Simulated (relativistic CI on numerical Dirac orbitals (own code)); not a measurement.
## One change at a time: Ts81+

Base calculation: Dirac-Coulomb-Breit CI, KLI orbitals optimised for each configuration, model QED (radiative potential, 1s self-energy scaled to tabulated hydrogen-like ionisation energies up to Z = 110 and extrapolated), unscaled Slater integrals.

Configurations in the expansion (outside the closed core [Ar] 3d10): 4s2.4p6, 4s2.4p5.4d, 4s2.4p5.4f, 4s.4p6.4d, 4s.4p6.4f, 4s2.4p5.5s, 4s2.4p5.5p, 4p6.4d.4f, 4s2.4p5.5d, 4s.4p6.5s, 4s2.4p5.5f, 4s2.4p5.5g, 4s.4p6.5p, 4s2.4p5.6s, 4s.4p6.5d, 4p6.4f.5s, 4s2.4p5.6p, 4s.4p6.5f, 4s2.4p5.6d, 4s.4p6.5g, 4s2.4p5.6f, 4p6.4d2, 4p5.4d3, 4p5.4d2.4f, 4p5.4d2.5s, 4p5.4d2.5p, 4p6.4f2, 4p5.4d.4f2, 4p5.4f3, 4p5.4f2.5s, 4p5.4f2.5p, 4p6.4d.5s, 4p5.4d.4f.5s, 4p5.4d.5s2, 4p5.4d.5s.5p. Double excitations out of closed p, d and f shells are left out; levels of such configurations are missing from the list, as are those of other unlisted configurations, and high levels can miss mixing partners. These lack a partner that the ground configuration has and come out too high: 4s2.4p5.5d, 4s2.4p5.5f, 4s2.4p5.5g, 4s2.4p5.6s, 4s2.4p5.6p.

Variants: (1) only the first 3 configurations. Shifts of the energy above 4s2.4p6 1S_0, in eV, for the lowest level and the first level of each name with at least 55 % of one term (blank where a level changes its place among those of its configuration and J or its character, or is not in the variant):

```
           Level     Base   Δ(1)
    4s2.4p6 1S_0     0.00   0.00
4s2.4p5.4d 3P°_0   312.85  -0.84
4s2.4p5.4d 3P°_1   325.16  -0.84
4s2.4p5.4d 3F°_4   524.85  -0.57
4s2.4p5.4d 3D°_3   539.72  -0.82
4s2.4p5.4d 1P°_1   573.55  -0.77
 4s2.4p5.4f 3D_1   894.88  -0.10
 4s2.4p5.4f 3G_5   966.41  -0.76
 4s2.4p5.4f 3F_4   979.57  -0.85
 4s2.4p5.4f 1D_2   979.81  -0.65
4s2.4p5.4d 3F°_2  1541.04  -0.30
  4s.4p6.4d 3D_1  1796.85       
  4s.4p6.4d 3D_2  1804.31       
  4s.4p6.4d 3D_3  1999.69       
  4s.4p6.4d 1D_2  2015.15       
4s2.4p5.5s 3P°_2  2098.37       
4s2.4p5.5s 1P°_1  2103.22       
 4s2.4p5.4f 3G_3  2120.50  -0.80
 4s.4p6.4f 3F°_2  2375.42       
 4s.4p6.4f 3F°_3  2379.66       
 4s.4p6.4f 3F°_4  2441.54       
 4s.4p6.4f 1F°_3  2449.60
```

At this charge energies of transitions that change n are usually good to better than 1 %, and those within a shell (Δn = 0) to a few per cent.

Ionisation energy from the two ground configurations alone: base 7095.02 eV.

LS names give the leading component of a level, which can be under half, so a name can repeat, a term be missing and a line seem to break the LS rules.

Time and hardware: of two timed runs behind this, the shorter took 0.19 s of wall time and the longer 6.3 s, on one thread of Intel Xeon Platinum 8375C (Ice Lake). The hosts were shared with other jobs.
